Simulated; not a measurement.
Coulomb parameter of the 5f shell of the neptunium ion Np+ in the model configuration [Rn] 5f4 6d1 7s1, as a second difference U = [E(n + 1) + E(n - 1) - 2 E(n)] / (1)^2 with all orbitals relaxed. "Bare": the charge of the atom changes with n. "Screened": the 7s shell takes up the change at fixed total charge, which measures U(5f,5f) + U(7s,7s) - 2 U(5f,7s). Calculated with a radial shooting solver on a logarithmic mesh with Libxc functionals: scalar-relativistic Kohn-Sham, PBE, spin-unpolarised, spherical densities, finite nucleus; Fermi nuclear charge, rms radius 5.7436 fm.

case            configuration  E - E(n) (eV)
start        [Rn] 5f4 6d1 7s1          0.000
bare +1      [Rn] 5f5 6d1 7s1         -5.401
bare -1      [Rn] 5f3 6d1 7s1         16.433
screened +1      [Rn] 5f5 6d1          0.476
screened -1  [Rn] 5f3 6d1 7s2          2.808

U(bare) = 11.033 eV, U(screened by 7s) = 3.284 eV, against the Slater integral F0(5f,5f) = 17.905 eV with frozen orbitals.

Time and hardware: 5 timed runs behind this took 0.19 to 0.47 s of wall time each (median 0.2 s), on one thread (processor not recorded).
